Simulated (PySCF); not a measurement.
PySCF input file for Al(F)(Me)2(SH2) (C₂H₈AlFS), SMILES S.[F][Al]([CH3])[CH3] (of its parts, which are bonded in the computed structure), neutral, multiplicity 1, KT2/pcSseg-1. The structure is a stationary point at ωB97X-D3(BJ)/def2-SVP. The structure was generated by enumeration; whether it is a known compound was not checked.

```python
import numpy as np
from pyscf import gto, scf, dft
from pyscf.prop.nmr import rks as nmr

mol = gto.M(
    atom='''
    Al    0.64015514    0.25492486   -0.00382532
    F     1.16099276   -0.83718829   -1.19235974
    C     1.14061729   -0.18500389    1.83671004
    H     1.09244584   -1.26956858    2.03630566
    H     0.49576847    0.32208982    2.57584922
    H     2.17697354    0.12949463    2.05320251
    C     0.23497075    2.06397306   -0.63174051
    H    -0.42272407    2.61077662    0.06654832
    H    -0.25254316    2.06330713   -1.62210451
    H     1.15624493    2.66443888   -0.73439614
    S    -1.75180203   -0.68036611    0.02443661
    H    -1.87318029   -0.71735983   -1.31764080
    H    -1.36863284   -1.97046442    0.10239952
    ''',
    basis='pcSseg-1',
    charge=0,
    spin=0,
    max_memory=1600,
    verbose=3,
)
mf = dft.RKS(mol, xc='kt2')
mf.grids.level = 3
mf.conv_tol = 1e-10
mf.max_cycle = 100
mf.kernel()
n = nmr.NMR(mf)
n.verbose = 2
n.max_cycle_cphf = 60
sigma = n.kernel()
print('atom   isotropic/ppm   span/ppm')
for i, s in enumerate(sigma):
    w = np.linalg.eigvalsh((s + s.T) / 2)
    print(f'{mol.atom_symbol(i):2s}{i + 1:3d} {w.mean():14.3f} {w[2] - w[0]:11.3f}')
```

Output:

```
converged SCF energy = -829.559906825385
atom   isotropic/ppm   span/ppm
Al  1        403.110     158.529
F   2        315.031     110.917
C   3        193.924       8.171
H   4         31.908      10.994
H   5         31.959      10.261
H   6         31.611      11.808
C   7        194.007       8.076
H   8         31.960      10.296
H   9         31.900      10.995
H  10         31.614      11.800
S  11        662.235     199.878
H  12         29.045      14.738
H  13         29.054      14.754
```

Self-consistency was reached.
